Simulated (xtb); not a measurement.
hydrogen isocyanide (CHN), singlet, from a rough starting geometry.

Here is a job for xtb.
```
$ xtb mol.xyz --gfn 2 --opt vtight --json

# file mol.xyz
3

C      1.09489003     0.23839158    -0.01355609
N     -0.07451515    -0.01076717     0.04142383
H     -0.99650496    -0.20369259    -0.04005054
```

Task: What does this run give for the dipole moment, HOMO-LUMO gap, total energy at the end of the optimisation?

Result: 
```json
{
 "dipole_moment": "2.72 D",
 "HOMO-LUMO gap": "5.80 eV",
 "total_energy_at_the_end_of_the_optimisation": "-5.4722 Eh"
}
```
